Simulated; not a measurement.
Pb, configuration [Xe] 4f14 5d10 6p2 5f2 (not the ground configuration). All-electron calculation, scalar-relativistic Kohn-Sham, SCAN, spin-polarised, spherical densities, finite nucleus; open shells are filled with parallel spins first (spin-orbit coupling, left out, can overturn this in heavy ions); meta-GGA in the generalised Kohn-Sham scheme; Fermi nuclear charge, rms radius 5.5012 fm. Program: a radial shooting solver on a logarithmic mesh with Libxc functionals.

Unscreened Slater integrals over Kohn-Sham orbitals (hartree). They are taken over the spin-up orbitals.

\begin{tabular}{lr}
integral & value \\ \hline
F0(5f,5f) & 0.089447 \\
F2(5f,5f) & 0.044272 \\
F4(5f,5f) & 0.028276 \\
F6(5f,5f) & 0.020508 \\
F0(5f,6p) & 0.11973 \\
F2(5f,6p) & 0.023624 \\
G2(5f,6p) & 0.010924 \\
G4(5f,6p) & 0.0071256 \\
F0(5f,5d) & 0.12150 \\
F2(5f,5d) & 0.0078372 \\
F4(5f,5d) & 0.0021874 \\
G1(5f,5d) & 0.0026517 \\
G3(5f,5d) & 0.0015243 \\
G5(5f,5d) & 0.0010471 \\
F0(5f,5p) & 0.12166 \\
F2(5f,5p) & 0.0047990 \\
G2(5f,5p) & 0.00072947 \\
G4(5f,5p) & 0.00048199 \\
F0(6p,6p) & 0.33329 \\
F2(6p,6p) & 0.18240 \\
F0(6p,5d) & 0.40772 \\
F2(6p,5d) & 0.13227 \\
G1(6p,5d) & 0.053951 \\
G3(6p,5d) & 0.045517 \\
F0(6p,5p) & 0.42018 \\
F2(6p,5p) & 0.099669 \\
G0(6p,5p) & 0.017337 \\
G2(6p,5p) & 0.023441 \\
F0(5d,5d) & 0.70177 \\
F2(5d,5d) & 0.36569 \\
F4(5d,5d) & 0.24371 \\
F0(5d,5p) & 0.78784 \\
F2(5d,5p) & 0.39670 \\
G1(5d,5p) & 0.48295 \\
G3(5d,5p) & 0.30036 \\
F0(5p,5p) & 0.92069 \\
F2(5p,5p) & 0.49711 \\
\end{tabular}

Derived for the open shells (J is the average intra-shell exchange parameter used in DFT+U). 6p: J = F2/5 = 0.03648 hartree. 5f: F4/F2 = 0.639, F6/F2 = 0.463, J = (286 F2 + 195 F4 + 250 F6)/6435 = 0.003621 hartree.

Cost: the run behind this took 0.26 s of wall time on one thread (processor not recorded).
